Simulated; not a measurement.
The numbers below are computed, except where a source is named.
Species: Rh+. Configuration: [Kr] 4d8.

Code: a radial shooting solver on a logarithmic mesh with Libxc functionals. Model: Dirac Kohn-Sham, BLYP, spin-unpolarised, spherical densities, finite nucleus; open shells fill j = l - 1/2 first; Fermi nuclear charge, rms radius 4.4945 fm.

Energy parts (hartree):
total: -4785.24029
kinetic: 4988.86421
electron-nucleus: -11571.84651
Hartree: 1936.93765
exchange-correlation: -139.19564

Orbitals (lengths in bohr, moments of r in powers of bohr; <r^-3> diverges for s and p1/2; r(max) is where P^2 peaks):
orbital  occ.  eigenvalue (hartree)  <r^-3>   r(max)   <1/r>     <r^2>
1s1/2       2             -846.5980       -  0.02117   47.05  0.001438
2s1/2       2             -122.9440       -   0.1199   10.79   0.02368
2p1/2       2             -113.8665       -  0.09292   10.77   0.01777
2p3/2       4             -108.5488    3022  0.09700   10.18   0.01911
3s1/2       2             -22.18794       -   0.3516   3.742    0.1747
3p1/2       2             -18.63473       -   0.3382   3.646    0.1709
3p3/2       4             -17.72014   527.8   0.3479   3.502    0.1804
3d3/2       4             -11.42419   79.64   0.2896   3.330    0.1624
3d5/2       6             -11.24380   75.36   0.2924   3.293    0.1653
4s1/2       2              -3.30924       -   0.8813   1.409     1.090
4p1/2       2              -2.23056       -   0.9273   1.285     1.291
4p3/2       4              -2.08669   82.95   0.9523   1.240     1.370
4d3/2       4              -0.50481   6.732    1.140  0.8838     2.914
4d5/2       4              -0.49007   6.271    1.152  0.8708     3.005

The highest occupied level is 4d5/2 at -13.335 eV. Summed over all electrons, <r^2> = 37.13 bohr^2, which gives a Langevin (diamagnetic) susceptibility term of -29.4 x 10^-6 cm^3/mol. The electron density at the nucleus is 1.21e+05 e/bohr^3.

Timing: the run behind this took 0.17 s of wall time on one thread (processor not recorded).
